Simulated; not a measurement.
Species: La III. Configuration: [Xe] 5d1 (the NIST ground configuration).

Calculated with a radial shooting solver on a logarithmic mesh with Libxc functionals: Dirac Kohn-Sham, XLYP, spin-unpolarised, spherical densities, point nucleus; open shells fill j = l - 1/2 first.

Energy parts (Ry):
part                       energy
total                 -16996.5629
kinetic                18191.4811
electron-nucleus      -41298.4396
Hartree                 6520.3726
exchange-correlation    -409.9771

Orbitals (lengths in bohr, moments of r in powers of bohr; r(max) is where P^2 peaks):
orbital	occ.	eigenvalue (Ry)	r(max)	small-component weight
1s1/2	2	-2847.398	0.01607	4.44e-02
2s1/2	2	-453.8701	0.09108	9.62e-03
2p1/2	2	-428.1061	0.06949	9.66e-03
2p3/2	4	-397.7243	0.07465	9.09e-03
3s1/2	2	-97.78919	0.2606	2.93e-03
3p1/2	2	-86.92933	0.2472	2.87e-03
3p3/2	4	-81.00939	0.2585	2.71e-03
3d3/2	4	-61.98621	0.2082	2.59e-03
3d5/2	6	-60.71959	0.2114	2.55e-03
4s1/2	2	-20.47463	0.6085	8.96e-04
4p1/2	2	-16.48009	0.6190	8.32e-04
4p3/2	4	-15.21860	0.6431	7.82e-04
4d3/2	4	-8.67179	0.6672	6.40e-04
4d5/2	6	-8.45287	0.6751	6.27e-04
5s1/2	2	-3.77034	1.407	2.01e-04
5p1/2	2	-2.68005	1.538	1.61e-04
5p3/2	4	-2.49209	1.603	1.49e-04
4f5/2	0	-1.24657	0.7410	3.11e-04
4f7/2	0	-1.22598	0.7458	3.07e-04
5d3/2	1	-1.08506	2.136	7.24e-05
5d5/2	0	-1.06776	2.167	7.04e-05
6s1/2	0	-1.01201	3.456	3.88e-05

The highest occupied level is 5d3/2 at -14.763 eV. The configuration is held as typed, so some empty levels lie below it. Summed over all electrons, <r^2> = 47.74 bohr^2, which gives a Langevin (diamagnetic) susceptibility term of -37.8 x 10^-6 cm^3/mol. The density falls to 0.001 e/bohr^3 at r = 3.95 bohr.

The run behind this needed 0.22 s (wall time) on one thread (processor not recorded).
